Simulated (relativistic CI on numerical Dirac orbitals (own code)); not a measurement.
Line list: Electric-dipole lines, Rn⁷⁷⁺

Method of calculation: Dirac-Coulomb-Breit CI, separate exchange-only KLI orbitals for each configuration, a model potential for QED, unscaled Slater integrals (own radial code, finite nucleus).

Configurations in the expansion (outside the closed core 1s2): 2s²2p⁵, 2s2p⁶, 2s²2p⁴3s, 2p⁶3s, 2s²2p⁴3p, 2p⁶3p, 2s²2p⁴3d, 2p⁶3d, 2s2p⁵3s, 2s2p⁵3p, 2s2p⁵3d, 2s²2p⁴4s, 2s²2p⁴4p, 2s²2p⁴4d, 2s²2p⁴4f, 2s²2p³3s², 2s²2p³3s3p, 2s²2p⁴5s, 2s²2p³3s3d, 2s²2p⁴5p, 2s²2p³3p², 2s2p⁵4s, 2s²2p⁴5d, 2s²2p⁴5f, 2s²2p⁴5g, 2s2p⁵4p, 2s²2p³3p3d, 2s2p⁵4d, 2s2p⁵4f, 2s2p⁴3s², 2s²2p³3d², 2s2p⁴3s3p, 2s2p⁴3s3d, 2s2p⁴3p², 2s2p⁵5s, 2s2p⁴3p3d. Levels of other configurations are missing.

| λ vac (Å) | Lower | Upper | A (s⁻¹) | log gf | S velocity/length |
| --- | --- | --- | --- | --- | --- |
| 0.7985 | 2s²2p⁵ ²P°1/2 [2] | 2s²2p⁴3d ²D3/2 [130] | 2.58e+15 | -0.01 | 1.00 |
| 0.8009 | 2s²2p⁵ ²P°3/2 [1] | 2s²2p⁴3d ²D3/2 [55] | 3.39e+15 | 0.11 | 1.00 |
| 0.8012 | 2s²2p⁵ ²P°3/2 [1] | 2s²2p⁴3d ²F5/2 [54] | 2.60e+15 | 0.18 | 1.00 |
| 0.8026 | 2s2p⁶ ²S1/2 [3] | 2s2p⁵3d ²P°3/2 [181] | 3.07e+15 | 0.07 | 0.99 |
| 0.9633 | 2s²2p⁵ ²P°3/2 [1] | 2s²2p⁴3d ²D5/2 [25] | 1.92e+15 | 0.20 | 1.00 |
| 0.9637 | 2s²2p⁵ ²P°1/2 [2] | 2s²2p⁴3d ²P1/2 [63] | 5.58e+15 | 0.19 | 1.00 |
| 0.9642 | 2s²2p⁵ ²P°1/2 [2] | 2s²2p⁴3d ²D3/2 [62] | 5.33e+15 | 0.47 | 1.00 |
| 0.9650 | 2s2p⁶ ²S1/2 [3] | 2s2p⁵3d ²P°3/2 [85] | 3.97e+15 | 0.35 | 0.98 |
| 0.9668 | 2s²2p⁵ ²P°3/2 [1] | 2s²2p⁴3d ²P3/2 [24] | 3.74e+15 | 0.32 | 1.00 |
| 0.9668 | 2s²2p⁵ ²P°3/2 [1] | 2s²2p⁴3d ²D5/2 [23] | 3.18e+15 | 0.43 | 1.00 |
| 0.9705 | 2s2p⁶ ²S1/2 [3] | 2s2p⁵3d ²P°1/2 [82] | 5.34e+15 | 0.18 | 0.99 |
| 2.7798 | 2s²2p⁴3p ⁴D°7/2 [10] | 2s²2p⁴4d ⁴F9/2 [101] | 2.59e+14 | 0.48 | 1.00 |
| 2.7800 | 2s²2p⁴3p ²D°5/2 [11] | 2s²2p⁴4d ²F7/2 [102] | 2.01e+14 | 0.27 | 1.00 |
| 2.8653 | 2s²2p⁴3d ²G7/2 [52] | 2s²2p⁴4f ²H°9/2 [231] | 5.05e+14 | 0.79 | 1.00 |
| 2.8692 | 2s²2p⁴3d ⁴D3/2 [15] | 2s²2p⁴4f ²F°5/2 [109] | 2.87e+14 | 0.33 | 0.99 |
| 2.8701 | 2s²2p⁴3d ²D3/2 [19] | 2s²2p⁴4f ²F°5/2 [118] | 4.96e+14 | 0.57 | 0.99 |
| 2.8709 | 2s²2p⁴3d ⁴D5/2 [17] | 2s²2p⁴4f ²G°7/2 [108] | 3.82e+14 | 0.58 | 1.00 |
| 2.8710 | 2s²2p⁴3d ²F7/2 [16] | 2s²2p⁴4f ²G°9/2 [107] | 5.03e+14 | 0.79 | 1.00 |
| 2.9641 | 2s²2p⁴3d ⁴D7/2 [56] | 2s²2p⁴4f ⁴G°9/2 [236] | 5.01e+14 | 0.82 | 1.00 |
| 2.9646 | 2s2p⁵3d ⁴F°9/2 [78] | 2s2p⁵4f ⁴G11/2 [272] | 5.17e+14 | 0.91 | 1.00 |
| 2.9658 | 2s²2p⁴3d ²G9/2 [59] | 2s²2p⁴4f ²H°11/2 [241] | 5.19e+14 | 0.91 | 1.00 |
| 2.9682 | 2s²2p⁴3d ²F7/2 [20] | 2s²2p⁴4f ²G°9/2 [113] | 4.57e+14 | 0.78 | 1.00 |
| 2.9687 | 2s²2p⁴3d ⁴F9/2 [21] | 2s²2p⁴4f ⁴G°11/2 [112] | 5.19e+14 | 0.92 | 1.00 |
| 2.9784 | 2s²2p⁴3d ²D5/2 [25] | 2s²2p⁴4f ²F°7/2 [119] | 5.12e+14 | 0.74 | 0.99 |
| 3.0001 | 2s²2p⁴3d ²P3/2 [24] | 2s²2p⁴4f ²D°5/2 [116] | 3.51e+14 | 0.45 | 0.99 |
| 3.0001 | 2s²2p⁴3d ²D5/2 [23] | 2s²2p⁴4f ²F°7/2 [114] | 3.87e+14 | 0.62 | 0.99 |
| 6.5007 | 2s²2p⁴4f ²G°9/2 [107] | 2s²2p⁴5g ²H11/2 [168] | 1.55e+14 | 1.07 | 1.00 |
| 6.5860 | 2s²2p⁴4f ⁴G°11/2 [112] | 2s²2p⁴5g ⁴H13/2 [174] | 1.58e+14 | 1.16 | 1.00 |
| 6.5879 | 2s²2p⁴4f ²G°9/2 [113] | 2s²2p⁴5g ²H11/2 [175] | 1.45e+14 | 1.05 | 1.00 |
| 12.726 | 2s²2p⁴3s ⁴P5/2 [4] | 2s²2p⁴3p ⁴D°7/2 [10] | 7.07e+12 | 0.14 | 1.02 |

Terms are leading LS components. Brackets give the number of a level in order of energy, since labels repeat. The list gives strong lines, with weight on those to low levels, among the lowest 353 of 1520 levels, so that lines to higher ones, which can be the strongest, are missing. Levels whose partners in the same complex of configurations lie outside the list can be far off, and so can their lines. Rates are taken at the computed energies, electric ones in the length gauge. A velocity-to-length ratio far from 1 marks an uncertain rate.

At this charge energies of transitions that change n are usually good to better than 1 %, and those within a shell (Δn = 0) to a few per cent.

LS names give the leading component of a level, which can be under half, so a name can repeat, a term be missing and a line seem to break the LS rules.

The calculation behind this took 3.3 s of wall time on one thread (processor not recorded).
